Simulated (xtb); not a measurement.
ClTl (SMILES [Cl][Tl]), singlet, from a rough starting geometry (GFN-xTB shapes and energies of metal compounds can be far from the true ones).

Here is a job for xtb.
```
$ xtb mol.xyz --gfn 2 --opt vtight --json

# file mol.xyz
2

Tl    -0.79457658    -0.69202196    -0.71235934
Cl     0.79233839     0.66101568     0.79214204
```

Question: What does this run give for the HOMO-LUMO gap, dipole moment, total energy at the end of the optimisation?

Answer: 
| Property | Result |
|---|---|
| HOMO-LUMO gap | 6.45 eV |
| dipole moment | 7.63 D |
| total energy at the end of the optimisation | -6.2000 Eh |
